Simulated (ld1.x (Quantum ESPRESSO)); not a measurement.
# Hf (Z = 72) PAW: all-electron and pseudo phase curves

```
Element                 : Hf (Z = 72)
Generator               : ld1.x (Quantum ESPRESSO) 7.5
Type                    : PAW
Functional              : PBE
Relativity              : scalar-relativistic
Frozen core             : [Kr] 4d10 4f14
Valence charge          : 12
Reference configuration : 5s2 5p6 5d2 6s0.5 6p0 (charge +1.5)
Partial waves           : 5s (bound): rcut 2.00, rcutus 2.20 bohr; 6s (bound): rcut 2.00, rcutus 2.20 bohr; 5p (bound): rcut 1.90, rcutus 2.50 bohr; 6p (bound, empty): rcut 1.90, rcutus 2.50 bohr; 5d (bound): rcut 1.25, rcutus 1.70 bohr; 5d channel at 4 Ry: rcut 1.25, rcutus 1.70 bohr
Local potential         : all-electron potential smoothed inside 1.35 bohr (lloc = -2)
Core correction         : Bessel-smoothed model core, default radius (core density twice the valence density)
Augmentation charge     : BESSEL, radius 0.95 bohr
```

The phase is arctan(r·u′/u) with u = r·R(r), unwrapped; energies in Ry, scanned from -8 to 5 Ry. A pole is an energy at which the radial function vanishes at the test radius. The pseudo phase is shifted by a multiple of π to meet the all-electron one at the reference energy, and phase errors are pseudo minus all-electron; the curves can meet again beyond the range given. Levels narrower than the energy grid can be missing from the lists of poles.

| channel | radius (bohr) | reference energy (Ry) | poles, all-electron | poles, pseudo | unbroken range about the reference energy with phases within 0.05 rad | phase error 1 Ry above the reference energy (rad) |
| --- | --- | --- | --- | --- | --- | --- |
| s | 2.70 | -1.04 | -5.69, 1.61 | -5.69, 1.65 | below 5.0 | +0.001 |
| p | 2.70 | -0.67 | -3.29, 3.25 | -4.99, -3.30, 2.91 | -3.5 to 0.2 | -0.052 |
| d | 2.70 | -0.94 | -0.24 | -0.24 | the whole range | -0.000 |

The ghost test of this file was not conclusive. Its overlap operator is not positive definite in a basis up to 400 Ry (lowest eigenvalue p -0.26), so the file is unfit for use: the generalised eigenproblem breaks down once the basis is large enough, and its test numbers describe a broken file.

Phases in the p channel:

| E (Ry) | all-electron | pseudo |
| --- | --- | --- |
| -8.00 | 1.424 | 4.571 |
| -7.76 | 1.421 | 4.569 |
| -7.52 | 1.418 | 4.566 |
| -7.28 | 1.414 | 4.564 |
| -7.04 | 1.411 | 4.561 |
| -6.80 | 1.407 | 4.559 |
| -6.56 | 1.403 | 4.556 |
| -6.32 | 1.398 | 4.554 |
| -6.08 | 1.393 | 4.553 |
| -5.84 | 1.387 | 4.553 |
| -5.60 | 1.381 | 4.557 |
| -5.36 | 1.373 | 4.574 |
| -5.12 | 1.364 | 4.674 |
| -4.88 | 1.354 | 1.120 |
| -4.64 | 1.341 | 1.266 |
| -4.40 | 1.323 | 1.276 |
| -4.16 | 1.295 | 1.260 |
| -3.92 | 1.243 | 1.211 |
| -3.68 | 1.067 | 1.027 |
| -3.44 | -1.180 | -1.181 |
| -3.20 | -1.644 | -1.649 |
| -2.96 | -1.724 | -1.732 |
| -2.72 | -1.766 | -1.773 |
| -2.48 | -1.796 | -1.803 |
| -2.24 | -1.824 | -1.830 |
| -2.00 | -1.853 | -1.858 |
| -1.76 | -1.885 | -1.889 |
| -1.52 | -1.923 | -1.927 |
| -1.28 | -1.972 | -1.974 |
| -1.04 | -2.035 | -2.037 |
| -0.80 | -2.125 | -2.125 |
| -0.56 | -2.258 | -2.258 |
| -0.32 | -2.472 | -2.476 |
| -0.08 | -2.823 | -2.841 |
| 0.16 | -3.317 | -3.360 |
| 0.40 | -3.779 | -3.832 |
| 0.64 | -4.085 | -4.133 |
| 0.88 | -4.270 | -4.311 |
| 1.12 | -4.388 | -4.424 |
| 1.36 | -4.468 | -4.501 |
| 1.60 | -4.526 | -4.556 |
| 1.84 | -4.570 | -4.598 |
| 2.08 | -4.605 | -4.632 |
| 2.32 | -4.634 | -4.660 |
| 2.56 | -4.658 | -4.683 |
| 2.80 | -4.679 | -4.704 |
| 3.04 | -4.698 | -4.722 |
| 3.28 | -4.715 | -4.739 |
| 3.52 | -4.731 | -4.755 |
| 3.76 | -4.746 | -4.770 |
| 4.00 | -4.761 | -4.785 |
| 4.24 | -4.776 | -4.800 |
| 4.48 | -4.791 | -4.815 |
| 4.72 | -4.807 | -4.830 |
| 4.96 | -4.824 | -4.847 |

Time and hardware: the calculation behind this took 1.7 s (wall time) on one thread (processor not recorded).
